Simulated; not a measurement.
The numbers below are computed, except where a source is named.
Problem. Species: Cm52+. Configuration: [Kr] 4d8. Code: a radial shooting solver on a logarithmic mesh with Libxc functionals. Model: scalar-relativistic Kohn-Sham, r2SCAN, spin-polarised, spherical densities, finite nucleus; open shells are filled with parallel spins first (spin-orbit coupling, left out, can overturn this in heavy ions); meta-GGA in the generalised Kohn-Sham scheme; Fermi nuclear charge, rms radius 5.8153 fm. Some entries of the table are withheld. Estimate them.

| orbital | occ. | eigenvalue (eV) | <1/r> (bohr^-1) |
|---|---|---|---|
| 1s up | 1 | -131478.6 | 132.6 |
| 1s down | 1 | -131478.6 | 132.6 |
| 2s up | 1 | -27169.47 | 31.31 |
| 2s down | 1 | -27164.99 | 31.32 |
| 2p up | 3 | -22708.72 | 25.52 |
| 2p down | 3 | -22704.89 | 25.52 |
| 3s up | 1 | -8877.965 | 11.61 |
| 3s down | 1 | -8876.980 | 11.61 |
| 3p up | 3 | -7640.259 | 10.00 |
| 3p down | 3 | -7638.958 | 10.00 |
| 3d up | 5 | -6653.548 | 9.213 |
| 3d down | 5 | -6650.408 | 9.211 |
| 4s up | 1 | (1) | 5.449 |
| 4s down | 1 | (2) | 5.447 |
| 4p up | 3 | (3) | 4.849 |
| 4p down | 3 | (4) | 4.845 |
| 4d up | 5 | -3133.113 | 4.486 |
| 4d down | 3 | -3124.071 | 4.484 |

Solution. 
(1) 4s up eigenvalue (eV): -3970.797
(2) 4s down eigenvalue (eV): -3961.677
(3) 4p up eigenvalue (eV): -3526.602
(4) 4p down eigenvalue (eV): -3517.741

Cost: the run behind this took 0.17 s on one thread (processor not recorded).
